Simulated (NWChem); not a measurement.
System: AlH$_{3}$SF$_{2}$; SMILES of its parts S.[F][AlH][F]

The following NWChem deck was run.

```
start job
memory heap 200 mb stack 900 mb global 1100 mb
geometry units angstroms noautosym nocenter noautoz
  Al     0.054490     0.776510    -0.497887
  H     -0.162525     0.960875    -2.044024
  F      1.577682     1.002850     0.163034
  F     -1.216101     1.047896     0.560477
  S      0.079570    -1.739738    -0.039415
  H      1.185305    -1.567743     0.721615
  H     -0.762932    -1.537569     1.000163
end
basis spherical
  Al library pcsseg-1
  H library pcsseg-1
  F library pcsseg-1
  S library pcsseg-1
end
dft
  xc slater vwn_5
  iterations 150
end
property
  shielding 5 1 2 3 5 6
end
task dft property
```

Coordinates come from a PBE0/def2-SVP optimisation.

GIAO values for the isolated, static molecule; σ is the absolute isotropic shielding, δ = σ(reference) − σ with the isolated reference molecule computed at the same levels (19F: trichlorofluoromethane, 1H: tetramethylsilane).

Atoms are numbered as in the input.

### Question
Predict the main results of this run. (LDA (Slater exchange, VWN5)/pcSseg-1, GIAO.) Quantities: σ Al1 (ppm); δ H2 (ppm); δ F3 (ppm); σ S5 (ppm); δ H6 (ppm).

### Answer
| Property | Value |
|---|---|
| σ Al1 (ppm) | 444.4 |
| δ H2 (ppm) | 4.62 |
| δ F3 (ppm) | -159.5 |
| σ S5 (ppm) | 643.6 |
| δ H6 (ppm) | 2.75 |
